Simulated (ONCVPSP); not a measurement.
# Pseudopotential generation for Nb: ONCV, LDA (Perdew-Wang 92), fully relativistic.

- Element: niobium
- Generator: ONCVPSP 4.0.1
- Type: optimised norm-conserving Vanderbilt (ONCV)
- Functional: LDA (Perdew-Wang 92)
- Relativity: fully relativistic
- Frozen core: [Ar] 3d10
- Valence charge: 13
- Reference configuration: 4s2 4p6 4d4 5s0.5 5p0.5
- Partial waves: 4s+5s: rc 1.95 bohr, ncon 3, nbas 6, qcut 5 1/bohr, 2 projectors; 4p+5p: rc 2.65 bohr, ncon 4, nbas 8, qcut 5.6 1/bohr, 2 projectors; 4d: rc 1.85 bohr, ncon 4, nbas 8, qcut 4.5 1/bohr, local
- Local potential: the d channel
- Core correction: none

Open shells are filled in proportion to 2j + 1.

All-electron outer shells of the reference configuration (LDA (PZ), scalar-relativistic, ld1.x):

```tsv
shell	level (eV)	outermost node (bohr)	outermost maximum (bohr)
3p	-347.11	0.17	0.39
3d	-197.23	–	0.33
4s	-59.10	0.53	1.02
4p	-35.25	0.54	1.12
5s	-4.64	1.40	3.04
4d	-3.80	0.55	1.51
5p	-1.59	1.62	4.15
```

**Question.** Does the generator finish with these settings?

**Answer.** Yes, a potential is produced.

**Question.** Estimate the cutoffs (Ha) at which the residual kinetic energy of the hardest occupied pseudo-wave falls to 1 and 0.1 mHa per electron.

**Answer.** 51 Ha and 68 Ha.

**Question.** Does the potential have ghost states?

**Answer.** No bound ghost flagged; no localised positive-energy state flagged.

**Question.** Which valence shell sets the plane-wave cutoff?

**Answer.** 4d: 51 Ha for 1 mHa per electron, against 10 Ha for 4p.

**Question.** Tests: 4s2 4p6 4d4 5s1 5p0; 4s2 4p6 4d4 5s0 5p0; 4s2 4p6 4d3 5s0 5p0; 4s2 4p6 4d4 5s0 5p1. Which has the largest error in its energy relative to the reference configuration, and how large is it?

**Answer.** 4s2 4p6 4d3 5s0 5p0, with -4.2 meV (all-electron minus pseudo) on +19.68 eV.

Timing: the ONCVPSP run behind this took 4.6 s (wall time) on one thread (processor not recorded).
